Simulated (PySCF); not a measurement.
PySCF input for WO2Cl2, SMILES [Cl][W](=[O])(=[O])[Cl], multiplicity 1, PBE-D3(BJ)/def2-SVP. Geometry: PBE-D3(BJ)/def2-SVP. The spin state was assumed, not searched. The isomer is the one that the SMILES or the coordinates give; other isomers of the formula were not compared. The def2 effective core potentials stand for the cores of W; spin–orbit coupling is left out.

```python
import numpy as np
from pyscf import gto, scf, dft, df
from pyscf.hessian import thermo

mol = gto.M(
    atom='''
    W     0.00000000   -0.00000000   -0.20166762
    O     0.00000000   -1.36894549   -1.23450200
    O     0.00000000    1.36894550   -1.23450201
    Cl   -1.92625010    0.00000000    1.01986576
    Cl    1.92625010    0.00000000    1.01986576
    ''',
    basis='def2-SVP',
    ecp={'W': 'def2-svp'},
    charge=0,
    spin=0,
    max_memory=1600,
    verbose=3,
)
mf = dft.RKS(mol, xc='pbe').density_fit(auxbasis='def2-universal-jkfit')
mf.disp = 'd3bj'
mf.grids.level = 3
mf.conv_tol = 1e-11
mf.max_cycle = 100
mf.kernel()

# [left out here: the lines that compute and print the analytic Hessian (its translational invariance restored by hand, since the grid's response is missing), thermochemistry and intensities]
```

Log of the run:

```
converged SCF energy = -1137.29607079659

WARN: DFTD3 does not support analytical Hessian, using finite difference


WARN: Mole.unit (angstrom) is changed to Bohr

Mode                                 0                   1                   2
Irrep
Freq [cm^-1]                      107.1390            151.4641            206.6332
Reduced mass [au]                  38.9480             26.4125             17.8133
Force const [Dyne/A]                0.2634              0.3570              0.4481
Char temp [K]                     154.1492            217.9231            297.2991
Normal mode                   x     y     z       x     y     z       x     y     z
       0   W                 0.00 -0.00  0.03   -0.00 -0.03  0.00   -0.00 -0.00  0.00
       1   O                -0.00  0.01  0.02   -0.00  0.04 -0.11    0.16  0.00 -0.00
       2   O                -0.00 -0.01  0.02    0.00  0.04  0.11   -0.16  0.00  0.00
       3  Cl                -0.07  0.00 -0.08    0.00  0.07  0.00   -0.00  0.05  0.00
       4  Cl                 0.07  0.00 -0.08   -0.00  0.07  0.00   -0.00 -0.05 -0.00
Mode                                 3                   4                   5
Irrep
Freq [cm^-1]                      218.7224            335.7819            407.6151
Reduced mass [au]                  19.2122             18.1286             33.6889
Force const [Dyne/A]                0.5415              1.2043              3.2979
Char temp [K]                     314.6928            483.1154            586.4674
Normal mode                   x     y     z       x     y     z       x     y     z
       0   W                -0.02  0.00  0.00    0.00 -0.00 -0.01   -0.00 -0.00 -0.03
       1   O                 0.15 -0.00  0.00   -0.00 -0.10  0.12    0.00 -0.05  0.04
       2   O                 0.15  0.00  0.00   -0.00  0.10  0.12    0.00  0.05  0.04
       3  Cl                -0.02 -0.00  0.05    0.04  0.00 -0.03   -0.08  0.00  0.05
       4  Cl                -0.02  0.00 -0.05   -0.04  0.00 -0.03    0.08  0.00  0.05
Mode                                 6                   7                   8
Irrep
Freq [cm^-1]                      417.6403            972.6760           1002.5474
Reduced mass [au]                  43.7017             17.7017             16.9758
Force const [Dyne/A]                4.4911              9.8674             10.0529
Char temp [K]                     600.8913           1399.4642           1442.4425
Normal mode                   x     y     z       x     y     z       x     y     z
       0   W                -0.04 -0.00  0.00   -0.00 -0.02  0.00   -0.00 -0.00 -0.02
       1   O                 0.03  0.00 -0.00   -0.00  0.13  0.10   -0.00  0.13  0.11
       2   O                 0.03 -0.00 -0.00    0.00  0.13 -0.10   -0.00 -0.13  0.11
       3  Cl                 0.09 -0.00 -0.05   -0.00  0.00  0.00    0.00 -0.00 -0.00
       4  Cl                 0.09  0.00  0.05    0.00  0.00  0.00   -0.00 -0.00 -0.00
temperature 298.1500 [K]
pressure 101325.00 [Pa]
Rotational constants [GHz] 2.66146 1.56447 1.28597
Symmetry number 2
Zero-point energy (ZPE) 0.00870 [Eh]   22849.986 [J/mol]
                           tot       elec      trans        rot        vib
Entropy [J/mol/K]       348.309      0.000    179.318    113.423     55.567
Cv [J/mol/K]             78.330      0.000     12.472     12.472     53.387
Cp [J/mol/K]             86.645      0.000     20.786     12.472     53.387
Internal energy [J/mol]                      3718.434   3718.434  32022.239
Internal energy [Eh]   -1137.28104  -1137.29607
Enthalpy [J/mol]                             6197.391   3718.434  32022.239
Enthalpy [Eh]          -1137.28010
Gibbs free energy [J/mol]                  -47266.193 -30098.766  15454.799
Gibbs free energy [Eh] -1137.31965
mode   freq/cm-1   IR/(km/mol)
   1      107.14         0.470
   2      151.46         3.848
   3      206.63         0.000
   4      218.72         4.082
   5      335.78         0.007
   6      407.62        21.336
   7      417.64        67.030
   8      972.68       119.126
   9     1002.55        69.497
max |gradient| / (hartree/bohr): 0.00012384092823910644
APT charges: [ 1.9011 -0.5578 -0.5578 -0.3928 -0.3928]
```

The run converged. The force constants are in mdyn/Å, although the log labels them Dyne/A.

Cost: around 70 core-seconds (rough).
